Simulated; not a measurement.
Values are calculated unless marked as measured or tabulated.
Exchange energies: the exact (Fock) value of the Kohn-Sham orbitals and density-functional approximations, in hartree. Species: Re2+ [Xe] 4f14 5d5; Yb [Xe] 4f14 6s2; Cn [Rn] 5f14 6d10 7s2; Rh4+ [Kr] 4d5. Level of theory: non-relativistic Kohn-Sham, exchange-only PBE, spin-polarised, spherical densities, point nucleus (a radial shooting solver on a logarithmic mesh with Libxc functionals). Every spin shell is full or empty, so the densities are truly spherical. Functionals are evaluated on that one density, not self-consistently.

functional,Re2+,Yb,Cn,Rh4+
exact,-309.613,-275.731,-595.188,-132.579
LDA,-297.75,-265.28,-575.65,-125.75
B88,-310.11,-276.70,-595.31,-132.56
PBE,-308.82,-275.54,-593.10,-131.94
revPBE,-309.11,-275.80,-593.47,-132.16
OPTX,-315.54,-281.25,-608.57,-134.01
AM05,-298.41,-265.90,-576.49,-126.26
SOGGA,-304.15,-271.21,-585.69,-129.36
G96,-311.33,-277.74,-597.88,-132.97
EV93,-308.39,-275.22,-591.53,-132.26
revTPSS,-307.08,-273.94,-589.85,-131.35
SCAN,-310.03,-276.55,-594.83,-132.81
MS2,-307.82,-274.64,-590.98,-131.82
Tao-Mo,-307.30,-274.17,-590.17,-131.51
TASK,-304.01,-270.81,-585.57,-129.54
MVS,-310.04,-276.42,-595.21,-132.63

Timing: 4 timed runs behind this took 0.18 to 0.33 s of wall time each, on one thread (processor not recorded).
